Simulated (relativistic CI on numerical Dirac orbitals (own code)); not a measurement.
Computed by Dirac-Coulomb-Breit CI, separate exchange-only KLI orbitals for each configuration, model QED (radiative potential, 1s self-energy scaled to tabulated hydrogen-like ionisation energies), unscaled Slater integrals (own radial code, finite nucleus).

The strongest absorption lines from the ground level of an ion, among the configurations computed and to levels below about 171 eV (vacuum wavelength in Å, gf): 72.493 (5.7), 73.066 (1.1), 73.618 (0.03), 82.049 (0.019), 83.004 (0.02), 85.960 (0.031), 94.607 (0.43).

(1) Which ion is it?
A. Fm28+
B. Cm26+
C. Cm24+
D. Cf26+

Results:

(1) C. Cm24+ has 72 electrons and the ground level 5s2 5p6 5d4 3P_0; the strongest line goes to 5s2 5p6 5d3 5f 3D°_1. The pattern of lines fixes the number of electrons, and along that sequence the line energies rise steadily with the charge (about as its square where n changes within one kind of shell, about linearly where n is kept but much faster in heavy ions where fine structure, which grows about as Z⁴, sets the gap, and irregularly where shells cross), which fixes Z. Configurations outside the model, such as inner-shell arrays, can give stronger lines. At this charge energies of transitions that change n are usually good to better than 1 %, and those within a shell (Δn = 0) to a few per cent. Terms inside the open d or f shell come out 10 to 20 % too wide with unscaled integrals.

LS names give the leading component of a level, which can be under half, so a name can repeat, a term be missing and a line seem to break the LS rules.

The run behind this took 3.8 s of wall time on one thread of Arm Neoverse N1. The host was shared with other jobs, which can slow a run.
